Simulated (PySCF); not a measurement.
**Levels of Lr from EOM-EA-GCCSD**

Reference: closed-shell Lr+, [Rn] 5f14 7s2; one electron is added. Calculated with PySCF 2.14, two-component X2C-1e with screened spin-orbit coupling, dyall-v2z with one added diffuse shell each of s, p, d, f type (27s24p18d13f, 280 functions); frozen [Xe] 4f14 5d10; the 244 highest virtual spinors dropped; of the others 110 kept and the rest restored at second order. No Breit or QED terms. Binding energies in eV.

| level | Koopmans | second order | EOM-CCSD |
| --- | --- | --- | --- |
| 7p1/2 | 4.264 | 4.948 | 4.915 |
| 7p3/2 | 3.343 | 3.872 | 3.874 |
| 6d3/2 | 3.336 | 4.797 | 4.646 |
| 6d5/2 | 3.128 | 4.294 | 4.195 |
| 8s1/2 | 2.157 | 2.382 | 2.369 |
| 8p1/2 | 1.519 | 1.654 | 1.656 |
| 8p3/2 | 1.318 | 1.458 | 1.463 |
| 7d3/2 | 1.130 | 1.377 | 1.326 |
| 7d5/2 | 1.081 | 1.308 | 1.274 |

Electric-dipole lines between these computed levels:

| lower | upper | ΔE (eV) | vacuum wavelength (nm) |
| --- | --- | --- | --- |
| 7p1/2 | 6d3/2 | 0.269 | 4612 |
| 7p1/2 | 8s1/2 | 2.546 | 486.9 |
| 7p1/2 | 7d3/2 | 3.589 | 345.4 |
| 7p3/2 | 8s1/2 | 1.505 | 823.8 |
| 7p3/2 | 7d3/2 | 2.548 | 486.6 |
| 7p3/2 | 7d5/2 | 2.600 | 476.8 |
| 6d3/2 | 7p3/2 | 0.772 | 1605 |
| 6d3/2 | 8p1/2 | 2.991 | 414.5 |
| 6d3/2 | 8p3/2 | 3.183 | 389.5 |
| 6d5/2 | 7p3/2 | 0.321 | 3865 |
| 6d5/2 | 8p3/2 | 2.731 | 453.9 |
| 8s1/2 | 8p1/2 | 0.713 | 1738 |
| 8s1/2 | 8p3/2 | 0.906 | 1369 |
| 8p1/2 | 7d3/2 | 0.329 | 3765 |

For comparison, the ionisation energy of Lr is 4.96 ± 0.05 eV (measured; NIST Atomic Spectra Database, ionization energies).

The highest levels are limited by the diffuse functions of the basis.

Run time: the PySCF run behind this took 91 s on 8 threads of Arm Neoverse V2. The host was shared with other jobs, which can slow a run. Work shared with other runs, such as the integrals, isn't counted.
